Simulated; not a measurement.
Values are calculated unless marked as measured or tabulated.
Md31+, configuration [Xe] 4f14 5d2. Code: a radial shooting solver on a logarithmic mesh with Libxc functionals. Model: scalar-relativistic Kohn-Sham, BLYP, spin-polarised, spherical densities, finite nucleus; open shells are filled with parallel spins first (spin-orbit coupling, left out, can overturn this in heavy ions); Fermi nuclear charge, rms radius 5.89 fm (estimated from 0.836 A^(1/3) + 0.57 fm).

Unscreened Slater integrals over Kohn-Sham orbitals (eV). They are taken over the spin-up orbitals.

F0(5d,5d): 38.841
F2(5d,5d): 20.575
F4(5d,5d): 14.274
F0(5d,5p): 40.237
F2(5d,5p): 21.295
G1(5d,5p): 26.865
G3(5d,5p): 17.165
F0(5d,5s): 41.821
G2(5d,5s): 19.395
F0(5d,4f): 48.310
F2(5d,4f): 14.853
F4(5d,4f): 7.5881
G1(5d,4f): 4.2226
G3(5d,4f): 4.5876
G5(5d,4f): 3.9058
F0(5p,5p): 41.880
F2(5p,5p): 22.536
F0(5p,5s): 43.760
G1(5p,5s): 28.679
F0(5p,4f): 51.157
F2(5p,4f): 16.848
G2(5p,4f): 5.0095
G4(5p,4f): 4.7471
F0(5s,5s): 46.084
F0(5s,4f): 55.199
G3(5s,4f): 6.4004
F0(4f,4f): 84.164
F2(4f,4f): 44.143
F4(4f,4f): 28.691
F6(4f,4f): 20.952

Derived for the open shells (J is the average intra-shell exchange parameter used in DFT+U). 5d: Racah B = F2/49 - 5 F4/441 = 0.2581 eV, C = 35 F4/441 = 1.133 eV, C/B = 4.39, F4/F2 = 0.694, J = (F2 + F4)/14 = 2.489 eV.

Time and hardware: the run behind this took 0.28 s on one thread (processor not recorded).
